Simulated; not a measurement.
CH5NOSi2 (`[SiH3]OC1=N[SiH2]1`) at its PBE0-D4/def2-TZVP geometry, where that method's forces vanish. The species carries charge 0 and has multiplicity 1.

```xyz
10

Si    1.5320   -0.0898    1.3319
O     1.0485   -0.2090   -0.2886
C    -0.2214   -0.0363   -0.5927
N    -1.2262    0.2217    0.1560
Si   -1.7018    0.0900   -1.5591
H     1.2496    1.2671    1.8507
H     0.8547   -1.1246    2.1445
H     2.9883   -0.3385    1.2640
H    -2.0622    1.3169   -2.3016
H    -2.4615   -1.0975   -2.0053
```

(1) What forces (eV/Å) does PBE-D4/def2-TZVPP give on these atoms? (Best estimate.)

Results:

(1) The calculation gave: 
```
Si1  0.104  0.028  0.369
O2   0.474 -0.128 -0.408
C3   0.288 -0.090 -0.342
N4  -0.529  0.192  0.851
Si5 -0.253 -0.021 -0.508
H6  -0.028  0.150  0.069
H7  -0.072 -0.113  0.101
H8   0.151 -0.027 -0.016
H9  -0.043  0.151 -0.075
H10 -0.092 -0.142 -0.039
```

Wall-clock times of runs on this molecule (10 atoms): PBE-D4/def2-TZVPP single point, 3.7 s; PBE0-D4/def2-TZVPP single point, 4.2 s; PBE0-D4/def2-TZVP relaxation, 38 s. They ran on 4 threads of Arm Neoverse V1. The hosts were shared, and the program was a development build.
